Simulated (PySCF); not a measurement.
B(CCH)(Me)2 (C4H7B), SMILES C#CB(C)C. Atoms are numbered in the order given.

```xyz
12

B      0.0000     0.0000     0.4015
C      0.0000     0.0000    -1.1305
C      0.0000     0.0000    -2.3505
H      0.0000     0.0000    -3.4250
C      0.0125    -1.3710     1.1730
H      0.4373    -1.2976     2.1869
H     -1.0525    -1.6543     1.3028
H      0.4873    -2.1980     0.6241
C     -0.0125     1.3710     1.1730
H     -0.4373     1.2976     2.1869
H      1.0525     1.6543     1.3028
H     -0.4873     2.1980     0.6241
```

Coordinates come from a B3LYP-D3(BJ)/def2-SVP optimisation.

Computed with PBE/def2-TZVP (PySCF).

ESP charges are fitted to the potential on shells at 1.4 to 2.0 van der Waals radii. Atomic charges (e):

| atom | ESP fit | IAO | meta-Löwdin | Löwdin |
|---|---|---|---|---|
| B1 | 0.85 | (withheld) | 0.19 | -0.52 |
| C2 | -0.32 | -0.12 | -0.09 | 0.01 |
| C3 | -0.28 | -0.20 | -0.17 | -0.05 |
| H4 | 0.28 | (withheld) | 0.17 | 0.13 |
| C5 | -0.82 | (withheld) | -0.45 | -0.25 |
| H6 | 0.18 | 0.15 | 0.12 | 0.15 |
| H7 | 0.19 | 0.18 | 0.15 | 0.17 |
| H8 | 0.19 | 0.16 | 0.13 | 0.15 |
| C9 | -0.82 | (withheld) | -0.45 | -0.25 |
| H10 | 0.18 | 0.15 | 0.12 | 0.15 |
| H11 | 0.19 | 0.18 | 0.15 | 0.17 |
| H12 | 0.19 | 0.16 | 0.13 | 0.15 |

Q: What belongs in the gaps? (Estimate from the structure and the level; the computed values follow.)

A: 
- B1, IAO: 0.27
- H4, IAO: 0.20
- C5, IAO: -0.57
- C9, IAO: -0.57

Computed Mayer and Wiberg (Löwdin basis) orders of the bonds:
```
bond    Mayer  Wiberg
------  -----  ------
B1–C2    1.11    1.23
C2–C3    2.76    2.84
C3–H4    0.99    0.92
B1–C5    1.07    1.31
C5–H6    0.95    0.86
C5–H7    0.91    0.82
C5–H8    0.95    0.86
B1–C9    1.07    1.31
C9–H10   0.95    0.86
C9–H11   0.91    0.82
C9–H12   0.95    0.86
```
